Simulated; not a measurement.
Reactions of H9N3Si2 (`N[SiH2]N[SiH2]N`).

Program: an electronic-structure code. Geometries: PBE0-D4/def2-TZVP. ΔE: electronic, gas phase. CCSD(T)/CBS is the MP2 limit (def2-TZVPP, def2-QZVPP) plus CCSD(T) − MP2 in def2-TZVPP, frozen cores. This one scheme is used for every species. DFT in def2-TZVPP. No spin–orbit coupling; open shells (•) take unrestricted orbitals. Elements past krypton have def2 core potentials. For In, Se outer-core shells are correlated without core-valence functions, which leaves a few kJ/mol of doubt a bond. Scalar relativity is left out up to krypton. Each species was taken in one conformer, which may not be the lowest. Close contacts that the SMILES don't draw, and that count in the energies: In···N 2.39 Å in `N[SiH2][NH][InH2]`.

```tsv
reaction	r2SCAN-D4 (eV)	B2PLYP (eV)	PBE0-D4 (eV)	MP2/CBS(def2) (eV)	CCSD(T)/CBS(def2) (eV)
`N[SiH2]N[SiH2]N` + `[NH2][InH2]` → `N[SiH2][NH][InH2]` + `N[SiH2]N`	-0.24	-0.18	-0.23	-0.32	-0.30
`N[SiH2]N[SiH2]N` + `BO` → `BO[SiH2]N` + `N[SiH2]N`	-0.33	-0.37	-0.29	-0.33	-0.33
`N[SiH2]N[SiH2]N` + `N[SiH](O)F` → `N[SiH2]O[SiH](N)F` + `N[SiH2]N`	-0.57	-0.58	-0.54	-0.56	-0.57
`N[SiH2]N[SiH2]N` → `[NH][SiH2]N`• + `N[SiH2]`•	4.75	4.92	4.89	5.51	5.19
`N[SiH2]N[SiH2]N` + H₂O → `N[SiH2]N[SiH2]O` + NH₃	-0.50	-0.52	-0.45	-0.46	-0.46
`N[SiH2]N[SiH2]N` → `N[SiH2]N` + `N[SiH]`	2.46	2.26	2.39	2.55	2.37
`N[SiH2]N[SiH2]N` + H₂S → `N[SiH2]S` + `N[SiH2]N`	0.04	0.08	0.02	0.07	0.10
`N[SiH2]N[SiH2]N` + `F[C](F)F`• → `N[SiH]N[SiH2]N`• + trifluoromethane	-0.67	-0.66	-0.73	-0.75	-0.71
`N[SiH2]N[SiH2]N` + `N[SiH](F)S` → `N[SiH2]S[SiH](N)F` + `N[SiH2]N`	-0.10	0.01	-0.12	-0.07	-0.03
`N[SiH2]N[SiH2]N` + `[AlH2][SeH]` → `N[SiH2][AlH][SeH]` + `N[SiH2]N`	0.75	0.83	0.66	0.90	0.82
```

Largest T1 diagnostic: 0.016, for `[NH2][InH2]`.

Wall times of runs on species here (3 to 14 atoms): PBE0-D4/def2-TZVPP single point (23 runs), 0.2 to 5.5 s each on 2 to 4 threads, plus one NVIDIA H100 GPU for 3 of the runs; PBE0-D4/def2-TZVP vibrational analysis (18 runs), 0.8 s to 4.5 min each on 2 to 4 threads. They ran on various AMD EPYC and Arm Neoverse processors (where recorded). Some hosts and some GPUs were shared with other jobs. The program was a development build.
